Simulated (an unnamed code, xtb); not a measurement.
# Two structures of GaGeH5N

We compare a, `[NH2][GeH][GaH2]`, a doublet, with b, a doublet given by its coordinates. Both are isolated molecules in the gas phase, relaxed with B3LYP-D3(BJ)/def2-SVP; the shapes shown needn't be the lowest conformers.

a (Å):

```xyz
8

Ga    2.6469   -1.4048    0.8607
Ge    0.3711   -0.8001    0.4374
N    -0.9740   -1.9915    0.7675
H    -0.9234   -2.6229    1.5609
H    -1.9306   -1.8013    0.4854
H    -0.1729    0.0438   -0.7445
H     3.7378   -0.3822    0.3873
H     2.8900   -2.5599    1.8968
```

b (Å):

```xyz
8

Ga    0.6248   -1.1809   -0.5773
Ge    1.3138   -2.9857    1.2777
N     0.0952   -1.2891    1.3624
H    -0.8925   -1.4936    1.5179
H     0.3874   -0.5468    1.9974
H     1.7604   -0.1356   -0.8085
H    -0.5500   -1.6541   -1.4894
H     2.4905   -2.1861    2.0052
```

Close contacts (Å): Ga1–Ge2 2.68, Ga1–N3 2.01, Ge2–N3 2.09, Ga1–H6 1.56, Ga1–H7 1.56, Ge2–H8 1.60, N3–H4 1.02, N3–H5 1.02.

**Question.** Estimate which is lower in electronic energy at CCSD(T)/def2-SVP + ΔMP2/def2-TZVPP, and by roughly how much.

**Answer.** The CCSD(T)/def2-SVP + ΔMP2/def2-TZVPP calculation puts structure b lower, by 0.151 eV.

How the difference moves with the method:

| level | geometry | E(b) − E(a) (eV) | departure from the last row (eV) | job, with rough time for the two |
| --- | --- | --- | --- | --- |
| B3LYP-D3(BJ)/def2-SVP | B3LYP-D3(BJ)/def2-SVP | −0.272 | −0.121 | optimisation, 2 min |
| HF/def2-SVP | B3LYP-D3(BJ)/def2-SVP | −0.181 | −0.030 | part of the CCSD(T) run |
| MP2/def2-SVP | B3LYP-D3(BJ)/def2-SVP | −0.249 | −0.098 | part of the CCSD(T) run |
| CCSD(T)/def2-SVP | B3LYP-D3(BJ)/def2-SVP | −0.287 | −0.136 | single point |
| CCSD(T)/def2-SVP + ΔMP2/def2-TZVPP | B3LYP-D3(BJ)/def2-SVP | −0.151 |  | single point, 72 s |

None of the levels shown reverses the order. The largest departure from CCSD(T)/def2-SVP + ΔMP2/def2-TZVPP is that of CCSD(T)/def2-SVP, 0.136 eV. Levels run at GFN2-xTB geometries aren't shown. The last row adds to CCSD(T) the change of the MP2 difference between the two basis sets, here +0.136 eV, a large step that makes the value less sure.

With harmonic frequencies from B3LYP-D3(BJ)/def2-SVP (ideal gas, rigid rotor, one conformer each, 298.15 K, 1 atm): the zero-point term adds +0.037 eV; ΔH is −0.138 and ΔG −0.086 eV.

Open shells are spin-unrestricted. The correlated steps freeze 19 core orbitals; the filled d shell of Ga and Ge is correlated, in a basis made for valence electrons. Run with the unnamed code; the last row on 2 threads of Intel(R) Xeon(R) Platinum 8488C (Sapphire Rapids) on a shared host.
